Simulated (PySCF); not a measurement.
F2OTa (SMILES [O]=[Ta+]([F])[F]), charge +1, singlet, at a GFN2-xTB geometry (such geometries of metal compounds can be far from the true shape) (the multiplicity is a formal guess) (core potentials on Ta).

The PySCF input:
```python
from pyscf import gto, scf, dft

mol = gto.M(
    atom='''
Ta    0.111238    0.174881    0.068895
O     1.320454   -0.965334   -0.491876
F    -0.962111   -0.846788    1.254884
F    -1.113889    0.286381   -1.376473
''',
    basis='def2-sv(p)',
    ecp={'Ta': 'def2-sv(p)'},
    charge=1,
    spin=0,
    verbose=4,
)

mf = dft.RKS(mol)
mf.xc = 'm062x'
mf = mf.density_fit(auxbasis='def2-universal-jkfit')
mf.kernel()
```

Question: What does this run give for the Mulliken (on the basis functions themselves) charges in atom order, number of basis functions, HOMO energy, total energy, nuclear repulsion energy, HOMO-LUMO gap?

Answer: 
```
Property                                                                                            Result
------------------------------------------------------------------  --------------------------------------
Mulliken (on the basis functions themselves) charges in atom order  Ta1 2.01, O2 -0.33, F3 -0.34, F4 -0.34
number of basis functions                                                                               67
HOMO energy                                                                                      -18.36 eV
total energy                                                                                  -331.2680 Eh
nuclear repulsion energy                                                                       138.0454 Eh
HOMO-LUMO gap                                                                                      8.19 eV
```
